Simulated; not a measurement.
Results of a calculation; reference values are marked as such.
Species: Mo14+. Configuration: [Ar] 3d10. Level of theory: non-relativistic Kohn-Sham, r2SCAN, spin-polarised, spherical densities, point nucleus; meta-GGA in the generalised Kohn-Sham scheme; relativity is left out, which matters for an element this heavy (a radial shooting solver on a logarithmic mesh with Libxc functionals).

Normalised radial functions P(r) = r R(r), r in bohr:

| r | 2p | 3s | 3d |
|---|---|---|---|
| 0.002624 | 0.0126 | 0.1711 | 0.0000 |
| 0.003283 | 0.0195 | 0.2080 | 0.0001 |
| 0.00414 | 0.0305 | 0.2526 | 0.0001 |
| 0.005179 | 0.0466 | 0.3018 | 0.0002 |
| 0.006479 | 0.0711 | 0.3561 | 0.0004 |
| 0.008106 | 0.1075 | 0.4135 | 0.0008 |
| 0.01014 | 0.1613 | 0.4700 | 0.0016 |
| 0.01269 | 0.2395 | 0.5193 | 0.0030 |
| 0.01587 | 0.3510 | 0.5518 | 0.0056 |
| 0.01986 | 0.5061 | 0.5543 | 0.0103 |
| 0.02484 | 0.7153 | 0.5108 | 0.0189 |
| 0.03108 | 0.9861 | 0.4041 | 0.0341 |
| 0.03889 | 1.3186 | 0.2208 | 0.0604 |
| 0.04904 | 1.7123 | -0.0514 | 0.1063 |
| 0.06135 | 2.1023 | -0.3711 | 0.1783 |
| 0.07676 | 2.4376 | -0.6897 | 0.2888 |
| 0.09603 | 2.6352 | -0.9144 | 0.4487 |
| 0.1201 | 2.6136 | -0.9324 | 0.6631 |
| 0.1503 | 2.3334 | -0.6541 | 0.9239 |
| 0.188 | 1.8323 | -0.0749 | 1.2017 |
| 0.2352 | 1.2304 | 0.6772 | 1.4437 |
| 0.2943 | 0.6856 | 1.3553 | 1.5828 |
| 0.3682 | 0.3047 | 1.7040 | 1.5588 |
| 0.4643 | 0.0981 | 1.6020 | 1.3455 |
| 0.5809 | 0.0232 | 1.1697 | 1.0065 |
| 0.7268 | 0.0036 | 0.6563 | 0.6309 |
| 0.9093 | 0.0003 | 0.2719 | 0.3175 |
| 1.138 | 0.0000 | 0.0784 | 0.1213 |
| 1.423 | 0.0000 | 0.0145 | 0.0327 |

2p: eigenvalue -2793.4 eV, 0 radial nodes, <r> = 0.136 bohr, 90 % of the charge inside 0.221 bohr. 3s: eigenvalue -757.89 eV, 2 radial nodes at r = 0.0472, 0.193 bohr, <r> = 0.435 bohr, 90 % of the charge inside 0.640 bohr. 3d: eigenvalue -522.38 eV, 0 radial nodes, <r> = 0.404 bohr, 90 % of the charge inside 0.639 bohr.

Time and hardware: the calculation behind this took 0.19 s of wall time on one thread (processor not recorded).
